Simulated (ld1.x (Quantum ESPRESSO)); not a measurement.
**PBE ultrasoft dataset for silver, fully relativistic all-electron reference.**

ld1.x (Quantum ESPRESSO) 7.5 input, shortened:

```
&input
   title='Ag', zed=47., rel=2, dft='PBE', iswitch=3,
   config='[Kr] 4d10 5s0 5p0', rel_dist='average'
 /
 &inputp
   pseudotype=3, tm=.true., lloc=-2, rcloc=1.50,
   nlcc=.true., rcore=0.90
 /
6
5S  1  0   0.00   0.00  2.60  2.75  0.0
5S  1  0   0.00   0.70  2.60  2.75  0.0
4P  2  1   6.00   0.00  1.35  1.60  0.0
5P  3  1   0.00   0.00  1.35  1.60  0.0
4D  3  2  10.00   0.00  1.80  1.90  0.0
4D  3  2   0.00   1.75  1.80  1.90  0.0
 &test
   configts(1)='4p6 4d10 5s0 5p0'
 /
```

Open shells are filled in proportion to 2j + 1 (rel_dist='average').

All-electron outer shells of the reference configuration (PBE, scalar-relativistic, ld1.x):

```json
{"shell": "4s", "level (eV)": "-103.28", "outermost node (bohr)": "0.44", "outermost maximum (bohr)": "0.82"}
{"shell": "4p", "level (eV)": "-66.82", "outermost node (bohr)": "0.44", "outermost maximum (bohr)": "0.88"}
{"shell": "4d", "level (eV)": "-15.64", "outermost node (bohr)": "0.43", "outermost maximum (bohr)": "1.04"}
{"shell": "5s", "level (eV)": "-11.29", "outermost node (bohr)": "1.11", "outermost maximum (bohr)": "2.37"}
{"shell": "5p", "level (eV)": "-6.30", "outermost node (bohr)": "1.24", "outermost maximum (bohr)": "3.08"}
```

Problem. Does the generator finish with these settings?

Solution. Yes, a potential is produced.

Problem. Is the overlap operator S = 1 + Σ q|β⟩⟨β| positive definite (Bessel basis up to 400 Ry)?

Solution. Yes: its lowest eigenvalue is 0.15 (p1/2 channel).

Its largest configuration-test error is -916 meV (4p6 4d8 5s0 5p0). Test run stopped at test 4 of 7 (negative rho).

A Bessel basis up to 400 Ry misses an occupied level by 0.90 Ry, so cutoffs and ghosts were not judged.

The run behind this took 2.9 s of wall time on one thread (processor not recorded).
